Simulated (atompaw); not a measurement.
**Scattering properties, PAW (atompaw) potential for plutonium**

Pu (Z = 94), PAW, made with atompaw 4.2.0.5 (PBE, scalar-relativistic). Core [Xe] 4f14, reference 5d10 5f6 6s2 6p6 6d0 7s1 7p0 (charge +1). Waves: 6s (bound): rc 1.90 bohr; 7s (bound): rc 2.80 bohr; 6p (bound): rc 2.65 bohr; 7p (bound, empty): rc 2.80 bohr; 5d (bound): rc 1.45 bohr; 6d (bound, empty): rc 2.80 bohr; 5f (bound): rc 2.80 bohr; 5f channel at 1.25 Ry: rc 1.20 bohr. Local part: troulliermartins scheme with l = 4 at 0 Ry, radius 1.90 bohr. Core correction: smooth core density matched at 2.35 bohr. Augmentation charge: gaussian compensation charge, radius 2.40 bohr; PAW radius 2.80 bohr; waves and projectors: custom polynom2 7 10 vanderbiltortho.

The phase is arctan(r·u′/u) with u = r·R(r), unwrapped; energies in Ry, scanned from -10 to 5 Ry. A pole is an energy at which the radial function vanishes at the test radius. The pseudo phase is shifted by a multiple of π to meet the all-electron one at the reference energy, and phase errors are pseudo minus all-electron; the curves can meet again beyond the range given. Levels narrower than the energy grid can be missing from the lists of poles.

**Question.** For each channel, where are the poles, and over which energies does the pseudopotential scatter like the atom?

**Answer.**

```json
{"channel": "s", "radius (bohr)": "2.81", "reference energy (Ry)": "-0.66", "poles, all-electron": "-3.97, 2.80", "poles, pseudo": "-3.97, -2.98, 2.32", "unbroken range about the reference energy with phases within 0.05 rad": "-2.8 to 2.6", "phase error 1 Ry above the reference energy (rad)": "-0.010"}
{"channel": "p", "radius (bohr)": "2.81", "reference energy (Ry)": "-0.37", "poles, all-electron": "-1.76, 4.90", "poles, pseudo": "-1.76, -0.90, 4.24", "unbroken range about the reference energy with phases within 0.05 rad": "-0.9 to 1.0", "phase error 1 Ry above the reference energy (rad)": "+0.016"}
{"channel": "d", "radius (bohr)": "2.81", "reference energy (Ry)": "-0.50", "poles, all-electron": "-8.22, 0.83", "poles, pseudo": "-8.22, 0.73, 3.70", "unbroken range about the reference energy with phases within 0.05 rad": "below 1.1", "phase error 1 Ry above the reference energy (rad)": "-0.009"}
{"channel": "f", "radius (bohr)": "2.81", "reference energy (Ry)": "-0.60", "poles, all-electron": "-0.45, 4.22", "poles, pseudo": "-0.45, 1.34, 4.88", "unbroken range about the reference energy with phases within 0.05 rad": "below 1.3", "phase error 1 Ry above the reference energy (rad)": "+0.000"}
```

Note: ghost states, extra bound levels that the all-electron valence spectrum of the same l lacks: s at -41.0 eV, p at -12.3 eV. A true bound ghost makes a file unfit for plane-wave use.

Phases in the s channel:

```
E (Ry)  all-electron  pseudo
-10.00         1.448   4.587
 -9.76         1.446   4.585
 -9.52         1.444   4.583
 -9.28         1.442   4.581
 -9.04         1.440   4.579
 -8.80         1.437   4.576
 -8.56         1.435   4.574
 -8.32         1.432   4.571
 -8.08         1.430   4.568
 -7.84         1.427   4.565
 -7.60         1.424   4.562
 -7.36         1.420   4.558
 -7.12         1.417   4.554
 -6.88         1.413   4.550
 -6.64         1.409   4.545
 -6.40         1.404   4.540
 -6.16         1.399   4.535
 -5.92         1.392   4.528
 -5.68         1.385   4.520
 -5.44         1.377   4.511
 -5.20         1.366   4.500
 -4.96         1.351   4.484
 -4.72         1.329   4.459
 -4.48         1.281   4.408
 -4.24         1.050   4.158
 -4.00        -1.529   1.610
 -3.76        -1.692   1.438
 -3.52        -1.737   1.385
 -3.28        -1.763   1.338
 -3.04        -1.785   0.333
 -2.80        -1.805  -1.765
 -2.56        -1.826  -1.808
 -2.32        -1.850  -1.839
 -2.08        -1.877  -1.871
 -1.84        -1.911  -1.907
 -1.60        -1.954  -1.952
 -1.36        -2.012  -2.010
 -1.12        -2.092  -2.092
 -0.88        -2.213  -2.213
 -0.64        -2.409  -2.409
 -0.40        -2.741  -2.741
 -0.16        -3.245  -3.247
  0.08        -3.749  -3.755
  0.32        -4.082  -4.091
  0.56        -4.278  -4.290
  0.80        -4.399  -4.413
  1.04        -4.480  -4.497
  1.28        -4.538  -4.557
  1.52        -4.582  -4.604
  1.76        -4.616  -4.642
  2.00        -4.644  -4.674
  2.24        -4.668  -4.704
  2.48        -4.688  -4.731
  2.72        -4.707  -4.758
  2.96        -4.723  -4.787
  3.20        -4.739  -4.819
  3.44        -4.754  -4.856
  3.68        -4.769  -4.903
  3.92        -4.785  -4.968
  4.16        -4.800  -5.070
  4.40        -4.817  -5.255
  4.64        -4.835  -5.659
  4.88        -4.855  -6.462
```

The phases are scanned on a grid, which can step over a narrow ghost, so a range of agreement may be shorter than given.

Time and hardware: the atompaw run behind this took 16 s of wall time on one thread (processor not recorded).
